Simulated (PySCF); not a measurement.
A calculated (LDA, PySCF 2.14, cc-pVDZ-X2C, the spin-free X2C one-electron Hamiltonian (Gaussian nucleus)) atom or ion has these occupied shells.

```csv
shell,electrons,orbital energy (eV),"rms radius, mean of both spins (bohr)"
1s α,1,-152539.5,0.0127
1s β,1,-152539.5,0.0127
2s α,1,-29828.7,0.0517
2s β,1,-29828.7,0.0517
2p α,3,-23978.7,0.0504
2p β,3,-23978.7,0.0504
3s α,1,-7798.1,0.133
3s β,1,-7798.1,0.133
3p α,3,-6206.9,0.140
3p β,3,-6206.8,0.140
3d α,5,-4929.3,0.130
3d β,5,-4929.3,0.130
4s α,1,-2113.8,0.283
4s β,1,-2113.8,0.283
4p α,3,-1592.5,0.309
4p β,3,-1592.5,0.309
4d α,5,-1112.6,0.323
4d β,5,-1112.6,0.323
4f α,7,-655.14,0.312
4f β,7,-655.13,0.312
5s α,1,-497.62,0.567
5s β,1,-497.60,0.567
5p α,3,-326.75,0.644
5p β,3,-326.73,0.644
5d α,5,-161.16,0.750
5d β,5,-161.14,0.750
6s α,1,-74.166,1.25
6s β,1,-74.066,1.25
6p α,3,-34.674,1.58
6p β,3,-34.456,1.58
5f α,7,-15.719,1.09
5f β,7,-15.632,1.09
7s α,1,-8.046,3.43
7p α,2,-2.913,4.97
```

Q: Name the element and its charge.

A: Lr (lawrencium, neutral), in [Rn] 5f14 7s1 7p2, high-spin 4P determinant (an excited configuration).
